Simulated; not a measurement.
All-electron atom: the hassium ion Hs6+ in [Rn] 5f14 6d2.

Calculated with a radial shooting solver on a logarithmic mesh with Libxc functionals: Dirac Kohn-Sham, BLYP, spin-unpolarised, spherical densities, finite nucleus; open shells fill j = l - 1/2 first; Fermi nuclear charge, rms radius 5.97 fm (estimated from 0.836 A^(1/3) + 0.57 fm).

Energy parts (hartree):
| part | energy |
|---|---|
| total | -42855.3749 |
| kinetic | 58841.6884 |
| electron-nucleus | -116253.0381 |
| Hartree | 15208.0423 |
| exchange-correlation | -652.0675 |

Orbitals (lengths in bohr, moments of r in powers of bohr):
orbital  occ.  eigenvalue (hartree)   <1/r>
1s1/2       2             -6378.138   169.8
2s1/2       2             -1275.119   44.91
2p1/2       2             -1240.304   45.30
2p3/2       4             -915.6660   27.52
3s1/2       2             -339.7825   15.89
3p1/2       2             -322.9402   15.89
3p3/2       4             -245.1173   11.16
3d3/2       4             -218.6663   11.06
3d5/2       6             -204.7609   10.30
4s1/2       2             -96.67196   6.784
4p1/2       2             -88.54038   6.699
4p3/2       4             -66.70352   5.086
4d3/2       4             -53.98815   4.917
4d5/2       6             -50.32676   4.647
4f5/2       6             -33.59800   4.427
4f7/2       8             -32.53793   4.327
5s1/2       2             -25.91886   3.120
5p1/2       2             -22.36895   3.015
5p3/2       4             -16.30981   2.388
5d3/2       4             -11.12878   2.179
5d5/2       6             -10.25399   2.067
6s1/2       2              -6.42631   1.357
6p1/2       2              -5.21753   1.246
5f5/2       6              -4.27377   1.658
5f7/2       8              -4.10679   1.614
6p3/2       4              -4.03790  0.9939
6d3/2       2              -2.61215  0.7890
6d5/2       0              -2.49793  0.7518

The highest occupied level is 6d3/2 at -71.080 eV. The density falls to 0.001 e/bohr^3 at r = 3.02 bohr. Summed over all electrons, <r^2> = 39.21 bohr^2, which gives a Langevin (diamagnetic) susceptibility term of -31.1 x 10^-6 cm^3/mol.

The run behind this needed 0.19 s of wall time on one thread (processor not recorded).
